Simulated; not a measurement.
C₂H₆F₃NSn, SMILES `C[N](C)[Sn]([F])([F])[F]` at its PBE0-D4/def2-TZVP geometry, where that method's forces vanish. Charge 0, multiplicity 1. Sn takes the def2 core potential.

| atom | x (Å) | y (Å) | z (Å) |
| --- | --- | --- | --- |
| C1 | 0.672 | 0.904 | -1.064 |
| N2 | -0.256 | 0.164 | -0.230 |
| C3 | -0.768 | -1.045 | -0.848 |
| Sn4 | 0.043 | 0.160 | 1.725 |
| F5 | 1.494 | -0.845 | 2.431 |
| F6 | 0.348 | 1.925 | 2.337 |
| F7 | -1.481 | -0.526 | 2.613 |
| H8 | 1.561 | 0.323 | -1.345 |
| H9 | 0.997 | 1.818 | -0.563 |
| H10 | 0.158 | 1.200 | -1.986 |
| H11 | -1.486 | -1.541 | -0.190 |
| H12 | 0.019 | -1.764 | -1.113 |
| H13 | -1.299 | -0.773 | -1.767 |

Q: For each bond, give half the difference of the two atoms' forces along it (eV/Å; positive pushes the atoms apart) under PBE-D4, r2SCAN-D4, B3LYP-D4, ωB97M-V in def2-TZVPP. (An estimate is asked.)

A: Computed: 
```tsv
bond	length (Å)	PBE-D4	r2SCAN-D4	B3LYP-D4	ωB97M-V
C1–N2	1.451	-0.01	0.12	0.16	0.24
C1–H8	1.099	0.09	-0.05	-0.07	-0.09
C1–H9	1.092	0.08	-0.05	-0.11	-0.08
C1–H10	1.096	0.14	-0.02	-0.09	-0.12
N2–C3	1.451	-0.01	0.12	0.16	0.24
N2–Sn4	1.978	0.05	0.02	0.02	-0.24
C3–H11	1.092	0.08	-0.05	-0.11	-0.08
C3–H12	1.099	0.09	-0.05	-0.07	-0.09
C3–H13	1.096	0.14	-0.02	-0.09	-0.12
Sn4–F5	1.901	0.42	0.08	0.20	0.02
Sn4–F6	1.893	0.43	0.09	0.20	0.04
Sn4–F7	1.893	0.43	0.09	0.20	0.04
```

B3LYP here is the variant with VWN-RPA as its local correlation; programs differ in this.

Wall times of runs on this molecule (13 atoms): PBE0-D4/def2-TZVPP single point, 10 s; B3LYP-D4/def2-TZVPP single point, 11 s; PBE-D4/def2-TZVPP single point, 13 s; wB97M-V/def2-TZVPP single point, 13 s; PBE0-D4/def2-TZVP relaxation, 23 s; PBE0-D4/def2-TZVP vibrational analysis, 1.9 min. They ran on one NVIDIA H100 GPU, with 2 threads of AMD EPYC 7R13. The hosts and some GPUs were shared, so the times are rough. The program was a development build.
